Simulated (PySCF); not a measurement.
## Levels of Lr⁹⁸⁺ from EOM-EA-GCCSD

Reference: closed-shell Lr⁹⁹⁺, [He] 2s2; one electron is added. Calculated with PySCF 2.14, two-component X2C-1e with screened spin-orbit coupling, an uncontracted even-tempered set (16 s from 28 bohr⁻², ratio 2.6; 14 p from 36 bohr⁻², ratio 2.6; 7 d from 37 bohr⁻², ratio 2.8; 4 f from 690 bohr⁻², ratio 2.8); frozen nothing; the 26 highest virtual spinors dropped; of the others 56 kept and the rest restored at second order. No Breit or QED terms. Binding energies in eV.

```tsv
level	Koopmans	second order	EOM-CCSD
2p1/2	42330.3	42328.5	42323.3
2p3/2	35058.8	35060.4	35060.4
```

For comparison, the ionisation energy of Lr⁹⁸⁺ is 42300 ± 500 eV (theoretical estimate listed by NIST; NIST Atomic Spectra Database, ionization energies).

Only part of the computed levels is shown.
